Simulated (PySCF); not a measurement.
Gas-phase basicity (−ΔG): calculation against experiment

Computed at ωB97X-D3(BJ)/def2-TZVP // PBE0-D3(BJ)/def2-SVP with PySCF (density fitting, grid level 2). ωB97X-D3(BJ) is ωB97X-V with D3(BJ) in place of VV10. Thermal corrections: GFN2-xTB frequencies, unscaled, ideal gas at 298.15 K and 1 bar, quasi-RRHO entropy. These were taken at the GFN2-xTB minima.

```csv
molecule,computed / kJ/mol,measured / kJ/mol,difference
CN(C)C(=O)C(F)(F)F (C4H6F3NO),827,818,9
"3-(methylthio)aniline, CSc1cccc(N)c1 (C7H9NS)",906,870,36
"trimethylphosphine oxide, CP(C)(C)=O (C3H9OP)",916,880,36
"1-phenylaziridine, c1ccc(N2CC2)cc1 (C8H9N)",860,896,-35
COc1ccccn1 (C6H7NO),908,903,5
"1,2-dimethylimidazole, Cc1nccn1C (C5H8N2)",971,953,18
```

Measured values: NIST Chemistry WebBook, evaluated or the median of agreeing entries. Evaluated proton affinities, basicities and acidities carry uncertainties of about 8 kJ/mol, some more. Mean signed difference 11.6 kJ/mol, mean absolute 23.3 kJ/mol, over these rows.

3-(methylthio)aniline, trimethylphosphine oxide, 1-phenylaziridine: the gap is larger than usual, and may come from another state, site, conformer or species, from the functional or basis, or from an outlying measurement.

Q: What do calculation and experiment give for N,N-dimethylaniline, `CN(C)c1ccccc1` (C8H11N)?

A: Computed 923 kJ/mol, measured 909 kJ/mol.

Differences come from unrounded values, so a last digit can differ from that of the printed terms.

Time and hardware: 7 timed runs behind this (inputs of 14 to 20 atoms) needed 69 s to 20 min of wall time each (median 7.6 min), on one thread of various Arm Neoverse and Intel Xeon processors. The hosts were shared with other jobs.
